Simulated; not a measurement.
Neutral terbium, configuration [Xe] 4f9 6s1 7p1 (not the ground configuration). All-electron calculation, scalar-relativistic Kohn-Sham, SCAN, spin-polarised, spherical densities, finite nucleus; open shells are filled with parallel spins first (spin-orbit coupling, left out, can overturn this in heavy ions); meta-GGA in the generalised Kohn-Sham scheme; Fermi nuclear charge, rms radius 5.06 fm. Program: a radial shooting solver on a logarithmic mesh with Libxc functionals.

Normalised radial functions P(r) = r R(r), r in bohr:

r         4f down    7p up
0.003609   0.0000   0.0009
0.005091   0.0000   0.0017
0.007182   0.0000   0.0029
0.01013    0.0000   0.0051
0.01429    0.0001   0.0083
0.02016    0.0004   0.0130
0.02843    0.0014   0.0185
0.04011    0.0047   0.0228
0.05657    0.0146   0.0214
0.0798     0.0417   0.0091
0.1126     0.1079  -0.0137
0.1588     0.2453  -0.0324
0.224      0.4748  -0.0219
0.3159     0.7645   0.0210
0.4457     0.9960   0.0497
0.6286     1.0323   0.0143
0.8867     0.8686  -0.0590
1.251      0.6155  -0.0842
1.764      0.3795  -0.0194
2.489      0.2072   0.0898
3.511      0.1006   0.1600
4.952      0.0423   0.1024
6.985      0.0128  -0.0849
9.853      0.0027  -0.2921
13.9       0.0003  -0.3216
19.61      0.0000  -0.1405
27.65      0.0000  -0.0203
39.01      0.0000  -0.0010

4f down: eigenvalue -3.601 eV, 0 radial nodes, <r> = 0.952 bohr, 90 % of the charge inside 1.70 bohr. 7p up: eigenvalue -0.973 eV, 5 radial nodes at r = 0.0927, 0.271, 0.675, 1.88, 6.12 bohr, <r> = 12.8 bohr, 90 % of the charge inside 17.7 bohr.

Empty levels of this run are not shown, since the potential may be unsettled where no density lies.

The calculation behind this took 0.41 s of wall time on one thread (processor not recorded).
